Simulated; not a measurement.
Born–Oppenheimer molecular dynamics of FH7OSi2 (11 atoms, charge 0, multiplicity 1). It starts at the highest image of a converged band. Of that band: Neighbouring images differ by up to 1.9 eV, so the band resolves the path poorly. A vibrational analysis at the climbing image gives one clearly imaginary mode, 1163i cm⁻¹: a first-order saddle point.

Method: RKS PBE0-D4/def2-SVP.

```json
{"ensemble": "NVE (velocity Verlet)", "time step": "0.5 fs", "steps asked": "200", "starting velocities drawn for": "100 K", "seed": "11296"}
```

First frame:

```xyz
11
Properties=species:S:1:pos:R:3
Si -0.051 -0.164 -0.036
H 0.005 0.325 1.611
H 0.314 1.217 -0.449
F -0.677 -0.721 -1.476
H 1.007 -1.176 0.208
O -1.702 -0.457 0.722
Si -3.249 -0.766 0.052
H -3.228 -2.113 -0.570
H -4.191 -0.720 1.203
H -3.569 0.298 -0.934
H -1.126 -0.002 1.548
```

Question: How far do the bonds stretch over the last three quarters of this one trajectory? (Pairs bonded in most of those frames.)

Answer: 
```csv
bond,mean (Å),spread (Å),shortest,longest
Si1–H2,1.504,0.023,1.46,1.55
Si1–H3,1.492,0.017,1.46,1.52
Si1–F4,1.671,0.034,1.62,1.72
Si1–H5,1.502,0.023,1.46,1.54
O6–Si7,1.708,0.027,1.66,1.75
O6–H11,0.965,0.009,0.95,0.98
Si7–H8,1.488,0.012,1.46,1.51
Si7–H9,1.503,0.020,1.47,1.54
Si7–H10,1.486,0.011,1.46,1.51
```

Mean temperature of the second half: 798 K. The conserved energy stayed within 0.038 meV per atom of its start (net change 0.012 meV per atom), so the integration is sound. The kinetic energy rose, since the run started high on the potential surface and went downhill. It ends in pieces (FH3Si + H4OSi), so much of that is their flight and rotation, not heat. A run of 0.1 ps of so small a system gives no equilibrium averages. The orbitals stay closed-shell, which can raise the energy where a bond breaks towards radicals; this wasn't checked here.

Run time: 6 min on 2 threads of Arm Neoverse V2, on a shared host, peak memory 0.2 GiB.
